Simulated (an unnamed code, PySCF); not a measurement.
Cl$_{2}$In (SMILES [Cl][In+][Cl]), charge +1, singlet, geometry from GFN2-xTB (such geometries of metal compounds can be far from the true shape) (core potentials on In), with bond 2-1 at 1.8 times its length. Base run: CASSCF(4,6)/def2-SVP (PySCF).

PySCF was given this input:
```python
from pyscf import gto, scf, mcscf
import numpy

mol = gto.Mole()
mol.atom = '''
    In    0.000000    0.000000    0.000000
    Cl    0.000000    0.000000    4.139446
    Cl   -0.000000   -0.000000   -2.299692
'''
mol.basis = 'def2-svp'
mol.ecp = {'In': 'def2-svp'}
mol.charge = 1
mol.spin = 0
mol.verbose = 4
mol.build()

mf = scf.RHF(mol)
mf.kernel()
mc = mcscf.CASSCF(mf, 6, 4)
mc.fix_spin_(ss=0.0)
mc.kernel()
occ = numpy.linalg.eigvalsh(mc.fcisolver.make_rdm1(mc.ci, mc.ncas, mc.nelecas))[::-1]
ss = mc.fcisolver.spin_square(mc.ci, mc.ncas, mc.nelecas)[0]
print('natural occupations', occ.round(4), ' <S^2>', round(ss, 4))
```

Programs used: unnamed code, PySCF; a row that names a program was run with it.

The base run was repeated with changes; each row names its change, and settings that it needs were set with it.

```
change                                   ΔE vs base (kcal/mol)                      natural occupations  <S^2> of the state        outcome
---------------------------------------  ---------------------  ---------------------------------------  ------------------  -------------
base                                                     0.000            1.98 1.00 1.00 0.01 0.01 0.00                0.00      converged
state_average = 2 states                                   ___                                        -                   -      converged
code = unnamed                                            0.004                                        -                   -      converged
orbitals = fixed (CASCI)                                 24.13            2.00 1.00 1.00 0.00 0.00 0.00                0.00      converged
correction = SC-NEVPT2                                  -189.8            1.98 1.00 1.00 0.01 0.01 0.00                0.00      converged
active space = 8 electrons, 8 orbitals                  -17.72  1.99 1.99 1.97 1.00 1.00 0.02 0.02 0.02                0.00      converged
active space = 6 electrons, 4 orbitals                     ___                                      ___                0.00      converged
conv_tol = 1e-5                                          0.001            1.98 1.00 1.00 0.01 0.01 0.00                0.00      converged
active space = 6 electrons, 7 orbitals                   -8.02       1.99 1.98 1.00 1.00 0.01 0.01 0.01                0.00      converged
active space = 10 electrons, 9 orbitals                      -                                        -                   -  not converged
fix_spin_ = off                                              -                                        -                   -  not converged
```

**Question.** Fill in the missing entries.

**Answer.** 
- state_average = 2 states, ΔE vs base (kcal/mol): 2.92
- active space = 6 electrons, 4 orbitals, ΔE vs base (kcal/mol): 14.45
- active space = 6 electrons, 4 orbitals, natural occupations: 2.00 2.00 1.00 1.00

Active orbitals are taken around the Fermi level unless the row says otherwise; CASSCF can end in different local minima, and two programs can end on different orbitals. State-averaged rows give the lowest state.
